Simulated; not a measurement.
O II, 7 electrons, occupied as 1s1 2s2 2p3 3s1 (not the ground configuration). All-electron calculation, Dirac Kohn-Sham, PBE, spin-unpolarised, spherical densities, point nucleus; open shells fill j = l - 1/2 first. Program: a radial shooting solver on a logarithmic mesh with Libxc functionals.

Radial electron density D(r) = 4 pi r^2 rho(r):

```
   r/bohr * D(r) (the largest magnitude, 5.33, reaches the edge; | marks zero)
  0.01862 |     *
  0.02367 |        *
  0.03009 |            *
  0.03856 |                  *
  0.04902 |                         *
  0.06232 |                                 *
  0.07922 |                                         *
   0.1015 |                                               *
   0.1291 |                                                 *
   0.1641 |                                              *
   0.2086 |                                       *
   0.2651 |                               *
   0.3398 |                              *
   0.4319 |                                    *
   0.5491 |                                               *
    0.698 |                                                      *
   0.8945 |                                                *
    1.137 |                                 *
    1.446 |                *
    1.838 |       *
    2.336 |   *
    2.994 |   *
    3.806 |  *
    4.838 |*
     6.15 *
    7.881 *
    10.02 *
```

D(r) has 2 maxima, at r = 0.127, 0.715 bohr, and minima at 0.319 bohr, inside which lie 1.09 electrons.

Cost: the run behind this took 0.09 s of wall time on one thread of Arm Neoverse N1. The host was shared with other jobs.
